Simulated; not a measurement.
Reactions of C3H7NSi (`CC[SiH2]C#N`).

Isolated molecules relaxed with PBE0-D4/def2-TZVP; ΔE leaves out vibrations. CBS: MP2 limit from def2 TZ/QZ plus the TZ coupled-cluster correction, frozen cores. This one scheme is used for every species. Elements past krypton have def2 core potentials. For Ga, In outer-core shells are correlated without core-valence functions, which leaves a few kJ/mol of doubt a bond. Scalar relativity is left out up to krypton. Each species was taken in one conformer, which may not be the lowest.

Q: Order these by ΔE at CCSD(T)/CBS, lowest first. (Estimate.)
A. `CC[SiH2]C#N` + `[GaH3]` → `N#C[SiH2][GaH2]` + ethane
B. `CC[SiH2]C#N` + H–F → `CC[SiH2]F` + `C#N`
C. `CC[SiH2]C#N` + `CO[SiH2]OC` → `CO[SiH](C#N)OC` + `CC[SiH3]`
D. `CC[SiH2]C#N` + ethylene → `C=CC#N` + `CC[SiH3]`
E. `CC[SiH2]C#N` + `CCC=O` → `CCCCC=O` + `N#C[SiH3]`
F. `CC[SiH2]C#N` + `N[SiH3]` → `CCN[SiH3]` + `N#C[SiH3]`
G. `CC[SiH2]C#N` + `[SiH3][CH2][InH2]` → `[CH3][InH][CH2][SiH3]` + `C[SiH2]C#N`
H. `CC[SiH2]C#N` + CH₃SH → `CC[SiH2]SC` + `C#N`

A: B (-86.8 kJ/mol), G (-37.9 kJ/mol), A (-22.9 kJ/mol), H (-14.7 kJ/mol), C (+5.6 kJ/mol), E (+38.1 kJ/mol), D (+50.5 kJ/mol), F (+71.5 kJ/mol).

Largest T1 diagnostic: 0.014, for `C#N`.

Wall times of runs on species here: PBE0-D4/def2-TZVP vibrational analysis (18 runs), 1.2 s to 5 min each. They ran on 2 to 4 threads of various AMD EPYC, Arm Neoverse and Intel Xeon processors (where recorded), plus one NVIDIA H100 GPU for one of the runs. Some shared hosts and GPUs; development build.
